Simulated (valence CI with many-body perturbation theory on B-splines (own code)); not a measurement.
Questions on Hs XXXVII

Computed by valence CI with perturbative core correlation (CI+MBPT): four valence electrons over a frozen Dirac-Fock core [Xe] 4f14, radial functions for each j: 9 s, 9 p, 10 d, 8 f, 5 g, 3 h, 1 i, with the one-electron correlation potential Σ1 (screened to all orders), the two-electron term Σ2, the three-electron term Σ3, Breit, model QED; selected single and double excitations, second order for the rest (own B-spline code, finite nucleus).

No measured spectrum was set against this ion. As an estimate, large intervals hold to a few tenths of a per cent, small ones and those within an open d or f shell to about a per cent. The list stops below the first excitations out of the core. Only levels of the ground parity were solved; by the run's estimate the other parity begins above the list, which can be wrong where configurations are misplaced.

Levels are named by their leading jj configuration (3d3/2^4 stands for four electrons in 3d with j = 3/2), which in mixed levels can hold well under half, so a name can repeat and another be missing.

Rates and lifetimes use the calculated energies. Strong lines usually hold to 10 to 20 %, long lifetimes can be off by a factor of two.

Q: What is the ground level?

A: (5d3/2^4) J=0, composition 61 % 5d4 3P + 24 % 5d4 5D + 15 % 5d4 1S.

Q: How well does LS coupling describe the low levels?

A: Among the lowest 20 levels the leading LS term, summed over configurations, holds 49 % on average. For single configurations the figures are 49 % in LS and 99 % in jj coupling. Terms mix most in the J = 2 level at 271520 cm⁻¹, where the leading one holds 26 %.

Q: What is the ionisation energy?

A: 1255.2 eV; NIST lists 1253 ± 5 eV (theoretical).

Q: Name the longest-lived excited levels whose lifetime is computed, and their main decay.

A: (5d3/2^3 5d5/2) J=3 at 278820 cm⁻¹ lives 45.0 ms, mostly by M1 to (5d3/2^3 5d5/2) J=4. The lifetime of (5d3/2^3 5d5/2) J=4 is too uncertain to give, and may be longer.

The calculation behind this needed 2.5 min of wall time on one thread of Arm Neoverse V1. The host was shared with other jobs.
